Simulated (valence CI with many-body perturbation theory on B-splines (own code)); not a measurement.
# Sg³³⁺: calculated level list

Level of theory: valence CI with perturbative core correlation (CI+MBPT): five valence electrons over a frozen Dirac-Fock core [Xe] 4f14, a basis of 7 s, 7 p, 8 d, 6 f, 4 g, 1 h functions for each j, with the one-electron correlation potential Σ1 (screened to all orders), the two-electron term Σ2, the three-electron term Σ3, Breit, model QED; selected single and double excitations, second order for the rest, scaled by the run's own slope (own B-spline code, finite nucleus).

No measured spectrum was set against this ion. As an estimate, large intervals hold to a few tenths of a per cent, small ones and those within an open d or f shell to about a per cent. Among the levels kept, up to 280 cm⁻¹ of a level comes from second order outside the variational space, and about a tenth of that is noise between levels of different J, which matters for small intervals. Only levels of the ground parity were solved; by the run's estimate the other parity begins above the list, which can be wrong where configurations are misplaced.

Levels 1 to 33 of 33, with energies above the lowest level, (5d3/2^4 5d5/2) J=5/2. "Leading %" is the weight of the configuration and term that name the level; weights of strongly mixed levels are sums over their largest components and can fall short, so below about 35 % the name and the second component can differ from the true leading terms, or belong to a minority configuration. In the jj column 3d3/2^4 stands for four electrons in 3d with j = 3/2. Lifetimes count E1, E2, E3, M1 and M2 decay at the calculated energies, and are blank where another channel may lead or the interval is too uncertain; long ones can be off by a factor of two.

```tsv
No.	Configuration	Term	J	E (cm⁻¹)	Leading %	Lifetime	Second component	Leading jj
1	5d5	2D	5/2	0	26		23 % 5d5 4P	5d3/2^4 5d5/2 (98 %)
2	5d5	6S	5/2	190090	32	4.67 μs	22 % 5d5 2F	5d3/2^3 5d5/2^2 (97 %)
3	5d5	4G	7/2	217300	30	9.89 μs	24 % 5d5 2F	5d3/2^3 5d5/2^2 (99 %)
4	5d5	4D	3/2	220870	39	4.72 μs	26 % 5d5 4P	5d3/2^3 5d5/2^2 (99 %)
5	5d5	2H	11/2	224230	46		30 % 5d5 4G	5d3/2^3 5d5/2^2 (99 %)
6	5d5	2G	9/2	234350	35	3.26 ms	24 % 5d5 4G	5d3/2^3 5d5/2^2 (98 %)
7	5d5	2D	5/2	242180	37	202 μs	23 % 5d5 4D	5d3/2^3 5d5/2^2 (97 %)
8	5d5	4P	1/2	250770	36	814 μs	34 % 5d5 2S	5d3/2^3 5d5/2^2 (96 %)
9	5d5	2F	7/2	251910	40	260 μs	36 % 5d5 2G	5d3/2^3 5d5/2^2 (99 %)
10	5d5	2D	3/2	292750	64	55.2 μs	18 % 5d5 4F	5d3/2^3 5d5/2^2 (96 %)
11	5d5	6S	5/2	404860	38	2.35 μs	26 % 5d5 2D	5d3/2^2 5d5/2^3 (96 %)
12	5d5	4D	7/2	426030	52	4.09 μs	42 % 5d5 4G	5d3/2^2 5d5/2^3 (99 %)
13	5d5	4G	11/2	430570	51	6.10 μs	49 % 5d5 2I	5d3/2^2 5d5/2^3 (99 %)
14	5d5	4G	9/2	433450	64	6.10 μs	34 % 5d5 2G	5d3/2^2 5d5/2^3 (98 %)
15	5d5	4D	1/2	440830	78	3.28 μs	18 % 5d5 2S	5d3/2^2 5d5/2^3 (98 %)
16	5d5	2I	13/2	445350	100	30.2 μs		5d3/2^2 5d5/2^3 (100 %)
17	5d5	4P	3/2	446880	53	2.46 μs	35 % 5d5 4F	5d3/2^2 5d5/2^3 (98 %)
18	5d5	2F	5/2	448520	42	4.35 μs	32 % 5d5 4D	5d3/2^2 5d5/2^3 (98 %)
19	5d5	2H	9/2	463920	52	3.80 μs	48 % 5d5 4F	5d3/2^2 5d5/2^3 (99 %)
20	5d5	2G	7/2	467870	61	12.2 μs	36 % 5d5 2F	5d3/2^2 5d5/2^3 (99 %)
21	5d5	4F	5/2	470420	65	3.56 μs	26 % 5d5 2D	5d3/2^2 5d5/2^3 (99 %)
22	5d5	2D	3/2	471060	82	9.02 μs	16 % 5d5 4D	5d3/2^2 5d5/2^3 (96 %)
23	5d5	4P	1/2	484880	49	4.97 μs	43 % 5d5 2P	5d3/2^2 5d5/2^3 (93 %)
24	5d5	2G	7/2	487970	48	7.10 μs	32 % 5d5 2F	5d3/2^2 5d5/2^3 (98 %)
25	5d5	2G	9/2	507170	80	13.0 μs	10 % 5d5 2H	5d3/2^2 5d5/2^3 (98 %)
26	5d5	2P	3/2	537040	74	12.1 μs	23 % 5d5 2D	5d3/2^2 5d5/2^3 (98 %)
27	5d5	2D	5/2	548520	81	7.47 μs	9 % 5d5 2F	5d3/2^2 5d5/2^3 (97 %)
28	5d5	4P	5/2	646440	34	1.57 μs	26 % 5d5 2F	5d3/2 5d5/2^4 (98 %)
29	5d5	2F	7/2	668580	28	2.28 μs	26 % 5d5 4F	5d3/2 5d5/2^4 (99 %)
30	5d5	4D	3/2	673590	32	1.84 μs	28 % 5d5 2D	5d3/2 5d5/2^4 (99 %)
31	5d5	2H	11/2	675750	54	2.92 μs	26 % 5d5 2I	5d3/2 5d5/2^4 (99 %)
32	5d5	2G	9/2	688340	49	3.19 μs	20 % 5d5 4F	5d3/2 5d5/2^4 (98 %)
33	5d5	2D	5/2	698130	57	2.90 μs	23 % 5d5 2F	5d3/2 5d5/2^4 (97 %)
```

The ionisation energy to 5d4 3P_0 of the next ion comes out as 1074.9 eV (NIST: 1073 ± 5 eV (theoretical)). All 33 levels together are meant to be complete up to 702880 cm⁻¹.

The run behind this took 4.7 min (wall time) on one thread of Arm Neoverse N1. The host was shared with other jobs.
